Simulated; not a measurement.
`[AlH2][SiH2][ZnH]` + silanol → `O[SiH2][SiH2][ZnH]` + `[AlH3]` at 600 K and 1 bar (formal exchange of groups at the Si–Al bond).

Isolated molecules relaxed with PBE0-D4/def2-TZVP; ΔE leaves out vibrations. CCSD(T)/CBS is the MP2 limit (def2-TZVPP, def2-QZVPP) plus CCSD(T) − MP2 in def2-TZVPP, frozen cores. This one scheme is used for every species. Scalar relativity is left out up to krypton. One conformer a species, not always the lowest.

```json
{"species": "`[AlH2][SiH2][ZnH]`", "CCSD(T)/CBS energy (Eh)": "-2312.44185", "H − E (kJ/mol)": "153.2", "S (J/(mol·K))": "439.1"}
{"species": "`O[SiH3]`", "CCSD(T)/CBS energy (Eh)": "-366.69042", "H − E (kJ/mol)": "135.7", "S (J/(mol·K))": "307.9"}
{"species": "`O[SiH2][SiH2][ZnH]`", "CCSD(T)/CBS energy (Eh)": "-2435.34375", "H − E (kJ/mol)": "211.8", "S (J/(mol·K))": "487.2"}
{"species": "`[AlH3]`", "CCSD(T)/CBS energy (Eh)": "-243.78045", "H − E (kJ/mol)": "74.2", "S (J/(mol·K))": "242.3"}
```

H − E and S are ideal-gas, rigid-rotor, harmonic terms from PBE0-D4/def2-TZVP, for one conformer and one mirror image of each species. 1 Eh = 2625.50 kJ/mol, R = 8.31446 J/(mol·K).

Question: By hand: ΔE, ΔH, ΔS and ΔG.

Answer: ΔE = (-2435.34375) + (-243.78045) − (-2312.44185) − (-366.69042) = 0.00807 Eh = 21.2 kJ/mol. Δ(H − E) = 211.8 + 74.2 − 153.2 − 135.7 = -2.9, so ΔH = 18.3 kJ/mol. ΔS = 487.2 + 242.3 − 439.1 − 307.9 = -17.5 J/(mol·K). ΔG = 18.3 − 600 × (-17.5)/1000 = 28.8 kJ/mol.

Question: By hand: the equilibrium constant, and the temperature at which ΔG would vanish if ΔH and ΔS stayed fixed.

Answer: log₁₀ K = −ΔG/(RT ln 10) = -2.5. ΔH and −TΔS have one sign here, so there is no such temperature.

TΔS isn't small against ΔH here. A doubt of 5 kJ/mol in ΔE shifts log₁₀ K by 0.4 here. Other conformers and mirror images would add mixing entropy, several J/(mol·K) or more a flexible species. Modes under 60 cm⁻¹, often nearly free rotors, make the harmonic entropy too high. These are equilibria of isolated gas molecules and say nothing of rates. Largest T1 diagnostic: 0.015 (customary marks: 0.02 for closed shells, 0.045 for open ones).

Wall-clock times of runs on species here (4 to 10 atoms): PBE0-D4/def2-TZVPP single point (4 runs), 0.35 to 7 s each on 2 to 4 threads; CCSD(T)/def2-TZVPP single point (2 runs), 0.85 to 5.5 s each on 2 threads; MP2/def2-QZVPP single point, 4.3 s on 2 threads; CCSD(T)/def2-QZVPP single point, 4.9 s on 2 threads; PBE0-D4/def2-TZVP relaxation (4 runs), 1.1 to 51 s each on 2 to 4 threads; PBE0-D4/def2-TZVP vibrational analysis (4 runs), 6 s to 3 min each on 2 to 4 threads. They ran on Arm Neoverse V1 or virtual AMD Turin (where recorded). Some hosts were shared, so the times are rough. The program was a development build.
